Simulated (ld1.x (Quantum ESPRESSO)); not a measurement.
# Th (Z = 90) TM: all-electron and pseudo phase curves

Th (Z = 90), norm-conserving Troullier–Martins (Kleinman–Bylander form), made with ld1.x (Quantum ESPRESSO) 7.5 (PBEsol, fully relativistic). Core [Rn], reference 5f0 6d2 7s2 7p0. Waves: 7s (bound): rc 3.10 bohr; 7p (bound, empty): rc 4.20 bohr; 5f (bound, empty): rc 1.45 bohr; 6d (bound): rc 2.45 bohr. Local part: the d channel. Core correction: a·sin(br)/r model core, default radius (core density twice the valence density).

Open shells are filled in proportion to 2j + 1 (rel_dist='average').

The phase is arctan(r·u′/u) with u = r·R(r), unwrapped; energies in Ry, scanned from -2 to 5 Ry. A pole is an energy at which the radial function vanishes at the test radius. The pseudo phase is shifted by a multiple of π to meet the all-electron one at the reference energy, and phase errors are pseudo minus all-electron; the curves can meet again beyond the range given. Levels narrower than the energy grid can be missing from the lists of poles.

```tsv
channel	radius (bohr)	reference energy (Ry)	poles, all-electron	poles, pseudo	unbroken range about the reference energy with phases within 0.05 rad	phase error 1 Ry above the reference energy (rad)
s	4.57	-0.33	0.15, 3.10	0.18, 2.90	below 0.9	+0.026
p1/2	4.57	-0.13	0.66, 3.76	0.40, 1.02, 3.95	below 0.3	-3.035
p3/2	4.57	-0.08	-1.55, 0.97, 4.27	0.10, 1.16, 3.87	-1.5 to 0.0	-3.097
d3/2	4.57	-0.25	-0.10, 2.10	-0.06, 2.10	not even at the reference energy	+0.152
d5/2	4.57	-0.21	-0.03, 2.19	-0.06, 2.10	not even at the reference energy	-0.150
f5/2	4.57	-0.30	-0.28, 1.49, 4.15	-0.28, 1.57, 4.63	below 0.5	+0.089
f7/2	4.57	-0.25	-0.23, 1.52, 4.19	-0.23, 1.59, 4.66	below 0.5	+0.077
```

Note: ghost state, extra bound levels that the all-electron valence spectrum of the same l lacks: s at -3.9 eV. A true bound ghost makes a file unfit for plane-wave use. The potential misses its own reference levels by up to 0.3 eV.

Phases in the f7/2 channel:

```
E (Ry)  all-electron  pseudo
 -2.00         1.423   1.423
 -1.52         1.404   1.404
 -1.04         1.375   1.375
 -0.56         1.315   1.315
 -0.08        -1.849  -1.848
  0.40        -2.262  -2.245
  0.88        -4.286  -4.242
  1.36        -4.663  -4.643
  1.84        -4.798  -4.770
  2.32        -5.002  -4.903
  2.80        -6.996  -5.516
  3.28        -7.692  -7.530
  3.76        -7.802  -7.743
  4.24        -7.859  -7.814
  4.72        -7.909  -7.859
```

Run time: the calculation behind this took 3.8 s on one thread (processor not recorded).
